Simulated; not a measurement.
`[CH3][Sc]([Cl])[Cl]`. Charge 0, multiplicity 1. The geometry is a stationary point of PBE0-D4/def2-TZVP.

```xyz
7

C    -0.073   -0.588   -0.844
Sc    0.100    0.637    0.901
Cl    1.236   -0.284    2.667
Cl   -0.904    2.694    0.775
H    -0.058    0.010   -1.763
H     0.727   -1.336   -0.904
H    -1.027   -1.132   -0.832
```

(1) What is the dipole moment at B3LYP/def2-TZVPP? (An estimate is asked.)

(2) And with PBE, r2SCAN, ωB97M-V? (Estimate.)

(3) Give the Mulliken charges with B3LYP, r2SCAN, PBE in def2-TZVPP. (Best estimate.)

Answers

(1) The program gave: 1.40 D, with components (-0.07, -0.78, -1.16) D in this frame, pointing from negative to positive charge.

(2) The calculation gave: PBE 1.37 D, r2SCAN 1.46 D, ωB97M-V 1.38 D.

(3) The program gave:
```tsv
atom	B3LYP	r2SCAN	PBE
C1	-0.53	-0.44	-0.54
Sc2	0.75	0.74	0.70
Cl3	-0.27	-0.28	-0.25
Cl4	-0.27	-0.27	-0.25
H5	0.11	0.08	0.11
H6	0.11	0.08	0.11
H7	0.10	0.08	0.11
```

B3LYP here is the variant with VWN-RPA as its local correlation; programs differ in this.

Wall-clock times of runs on this molecule (7 atoms): PBE0-D4/def2-TZVPP single point, 2.8 s; B97M-V/def2-TZVPP single point, 8.5 s; PBE0-D4/def2-TZVP relaxation, 19 s; PBE0-D4/def2-TZVP vibrational analysis, 83 s. They ran on 4 threads of Arm Neoverse V2. The hosts were shared, and the program was a development build.
